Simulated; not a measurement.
Reactions of `BC(F)F`.

Gas-phase electronic energies from the program, PBE0-D4/def2-TZVP geometries. CCSD(T)/CBS is the MP2 limit (def2-TZVPP, def2-QZVPP) plus CCSD(T) − MP2 in def2-TZVPP, frozen cores. This one scheme is used for every species. For Br, Se outer-core shells are correlated without core-valence functions, which leaves a few kJ/mol of doubt a bond. Scalar relativity is left out up to krypton. One conformer a species, not always the lowest. Close contacts that the SMILES don't draw, and that count in the energies: Br···B 2.28 Å in `BC(F)Br`.

(1) Order these by ΔE at CCSD(T)/CBS, lowest first. (Best estimate.)
A. `BC(F)F` + `NB(O)Cl` → `BOB(N)Cl` + `FCF`
B. `BC(F)F` + `C[SiH](F)P` → `BP[SiH](C)F` + `FCF`
C. `BC(F)F` + HBr → `BC(F)Br` + H–F
D. `BC(F)F` + `[OH][AlH][OH]` → `B[O][AlH][OH]` + `FCF`
E. `BC(F)F` + `OCF` → `FCOC(F)F` + BH₃
F. `BC(F)F` + H₂ → `FCF` + BH₃
G. `BC(F)F` + H₂Se → `B[SeH]` + `FCF`

Largest T1 diagnostic: 0.015, for `BP[SiH](C)F`.

Answers

(1) D (-164.9 kJ/mol), A (-143.5 kJ/mol), G (-118.3 kJ/mol), B (-69.4 kJ/mol), C (-49.2 kJ/mol), F (-36.7 kJ/mol), E (+8.8 kJ/mol).

Wall-clock times of runs on species here: PBE0-D4/def2-TZVP vibrational analysis (17 runs), 0.15 s to 2.9 min each. They ran on 2 to 4 threads of various AMD EPYC, Arm Neoverse and Intel Xeon processors (where recorded). Some shared hosts; development build.
